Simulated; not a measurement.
Reactions of CH$_{6}$NPSi, SMILES `PN1C[SiH2]1`.

Program: an electronic-structure code. Geometries: PBE0-D4/def2-TZVP. ΔE: electronic, gas phase. CCSD(T)/CBS is the MP2 limit (def2-TZVPP, def2-QZVPP) plus CCSD(T) − MP2 in def2-TZVPP, frozen cores. This one scheme is used for every species. def2 core potentials past Kr. For Sn outer-core shells are correlated without core-valence functions, which leaves a few kJ/mol of doubt a bond. One conformer a species, not always the lowest.

Order these by ΔE at CCSD(T)/CBS, lowest first. (Best estimate.)
A. `PN1C[SiH2]1` + `CCN[SiH3]` → `CCN([SiH3])P` + `C1N[SiH2]1`
B. `PN1C[SiH2]1` + `N=CF` → `F/C=N/P` + `C1N[SiH2]1`
C. `PN1C[SiH2]1` + `[SH][SnH3]` → `[PH2][SnH2][SH]` + `C1N[SiH2]1`

C (-0.51 eV), A (+0.06 eV), B (+0.26 eV).

Largest T1 diagnostic: 0.014, for `F/C=N/P`.

Wall time of a run on species here: CCSD(T)/def2-QZVPP single point, 5.7 min. It ran on 2 threads of Arm Neoverse V2. Shared host; development build.
